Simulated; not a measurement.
Results of a calculation; reference values are marked as such.
Correlation energies from several functionals, in hartree. Species: As [Ar] 3d10 4s2 4p3; Kr [Kr]; Am [Rn] 5f7 7s2; No+ [Rn] 5f14 7s1. Code: a radial shooting solver on a logarithmic mesh with Libxc functionals. Model: non-relativistic Kohn-Sham, exchange-only PBE, spin-polarised, spherical densities, point nucleus. Every spin shell is full or empty, so the densities are truly spherical. Functionals are evaluated on that one density, not self-consistently.

functional,As,Kr,Am,No+
PW92,-2.9249,-3.2665,-10.013,-10.933
VWN5,-2.9389,-3.2811,-10.053,-10.976
Wigner,-1.6697,-1.9075,-5.0405,-5.4695
PBE,-1.5556,-1.7610,-5.9685,-6.5897
LYP,-1.5555,-1.7484,-5.1552,-5.6230
PW91,-1.6893,-1.9086,-6.3925,-7.0465
AM05,-2.6998,-3.0183,-9.4676,-10.359
OP (B88),-1.4948,-1.6873,-5.0614,-5.5441
TPSS,-1.5583,-1.7647,-5.9665,-6.5845
SCAN,-1.5678,-1.7581,-6.0384,-6.6592
r2SCAN,-1.5790,-1.7722,-6.0504,-6.6650
Tao-Mo,-1.4836,-1.6824,-5.8520,-6.4721

Timing: 4 timed runs behind this took 0.18 to 0.35 s of wall time each, on one thread (processor not recorded).
